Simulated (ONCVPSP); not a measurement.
## scandium (Sc): ONCV pseudisation with PBE, scalar-relativistic reference atom.

* Element: scandium
* Generator: ONCVPSP 4.0.1
* Type: optimised norm-conserving Vanderbilt (ONCV)
* Functional: PBE
* Relativity: scalar-relativistic
* Frozen core: [Ar]
* Valence charge: 3
* Reference configuration: 3d1.5 4s1.5
* Partial waves: 4s: rc 3.15 bohr, ncon 4, nbas 7, qcut 2.4 1/bohr, 2 projectors, debl 2.4 Ha; p scattering state at 0.13 Ha: rc 2.60 bohr, ncon 4, nbas 8, qcut 3 1/bohr, 2 projectors, debl 3.1 Ha; 3d: rc 1.85 bohr, ncon 5, nbas 9, qcut 10 1/bohr, 2 projectors, debl 2.5 Ha
* Local potential: polynomial inside 1.50 bohr (lpopt 5, dvloc0 0 Ha)
* Core correction: polynomial model core, fcfact 0.5

All-electron outer shells of the reference configuration (PBE, scalar-relativistic, ld1.x):

```json
{"shell": "3p", "level (eV)": "-32.00", "outermost node (bohr)": "0.39", "outermost maximum (bohr)": "0.97"}
{"shell": "4s", "level (eV)": "-3.80", "outermost node (bohr)": "1.34", "outermost maximum (bohr)": "3.22"}
{"shell": "3d", "level (eV)": "-2.08", "outermost node (bohr)": "–", "outermost maximum (bohr)": "1.13"}
```

Estimate the cutoffs (Ha) at which the residual kinetic energy of the hardest occupied pseudo-wave falls to 1 and 0.1 mHa per electron.

31 Ha and 37 Ha.

Does the potential have ghost states?

No bound ghost flagged; GHOST(+) flagged for s at 18.4 eV, p at 87.7 eV.

Which valence shell sets the plane-wave cutoff?

3d: 31 Ha for 1 mHa per electron, against 2 Ha for 4s.

Its largest configuration-test error is -37 meV (3d1 4s2). 2 of 4 tests not solved or not reliable.

The ONCVPSP run behind this took 2.8 s of wall time on one thread (processor not recorded).
